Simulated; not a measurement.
Kinetic energies: the exact non-interacting value of the Kohn-Sham orbitals and orbital-free approximations, as 100 (|E| - |E exact|)/|E exact|, negative where the magnitude is too small. Species: Co4+ [Ar] 3d5; Bh [Rn] 5f14 6d5 7s2. Calculated with a radial shooting solver on a logarithmic mesh with Libxc functionals: non-relativistic Kohn-Sham, r2SCAN, spin-polarised, spherical densities, point nucleus; meta-GGA in the generalised Kohn-Sham scheme. Every spin shell is full or empty, so the densities are truly spherical. Functionals are evaluated on that one density, not self-consistently.

functional          Co4+       Bh
exact (hartree)  1377.74  36733.7
Thomas-Fermi       -6.46    -4.18
von Weizsacker    -48.34   -67.90
TF + vW           +45.20   +27.91
TF + vW/5          +3.87    +2.24
Thakkar            -0.37    -0.84
Pearson            -1.26    -0.74
PG1               +19.86   +11.11
DePristo-Kress     -0.05    -0.19
Ernzerhof          -0.27    -0.44

Run times: of two timed runs behind this, the shorter needed 0.14 s of wall time and the longer 0.38 s, on one thread (processor not recorded).
